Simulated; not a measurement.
Hf43+, configuration [Ar] 3d10 4s1.

All-electron calculation, Dirac Kohn-Sham, PBE, spin-unpolarised, spherical densities, point nucleus. Program: a radial shooting solver on a logarithmic mesh with Libxc functionals.

Energy parts (hartree):
part                       energy
total                 -13862.5974
kinetic                15628.6415
electron-nucleus      -31993.1430
Hartree                 2733.6930
exchange-correlation    -231.7889

Orbitals (lengths in bohr, moments of r in powers of bohr):
1s1/2: occ. 2; eigenvalue (hartree) -2473.702; <r> 0.01898; <r^2> 0.0004948
2s1/2: occ. 2; eigenvalue (hartree) -485.4896; <r> 0.07960; <r^2> 0.007548
2p1/2: occ. 2; eigenvalue (hartree) -467.4323; <r> 0.06597; <r^2> 0.005405
2p3/2: occ. 4; eigenvalue (hartree) -423.4153; <r> 0.07365; <r^2> 0.006599
3s1/2: occ. 2; eigenvalue (hartree) -165.4143; <r> 0.2043; <r^2> 0.04775
3p1/2: occ. 2; eigenvalue (hartree) -157.5700; <r> 0.1939; <r^2> 0.04370
3p3/2: occ. 4; eigenvalue (hartree) -147.7155; <r> 0.2072; <r^2> 0.04965
3d3/2: occ. 4; eigenvalue (hartree) -134.7703; <r> 0.1808; <r^2> 0.03816
3d5/2: occ. 6; eigenvalue (hartree) -132.5841; <r> 0.1849; <r^2> 0.03977
4s1/2: occ. 1; eigenvalue (hartree) -80.88024; <r> 0.4060; <r^2> 0.1855
4p1/2: occ. 0; eigenvalue (hartree) -77.54981; <r> 0.4018; <r^2> 0.1830
4p3/2: occ. 0; eigenvalue (hartree) -74.23563; <r> 0.4204; <r^2> 0.2001
5s1/2: occ. 0; eigenvalue (hartree) -48.07282; <r> 0.6759; <r^2> 0.5115

The highest occupied level is 4s1/2 at -2200.9 eV. For comparison, the ionisation energy in NIST's Atomic Spectra Database is 2219 eV (semi-empirical). In exact Kohn-Sham theory the highest level is minus the ionisation energy, but local and semilocal functionals leave it too shallow, through self-interaction and a potential that decays too fast; potentials with the right tail come closer.

Beside tabulated values, note that spin-unpolarised runs miss the spin-polarisation part of the exchange energy of open shells.

The calculation behind this took 0.13 s (wall time) on one thread (processor not recorded).
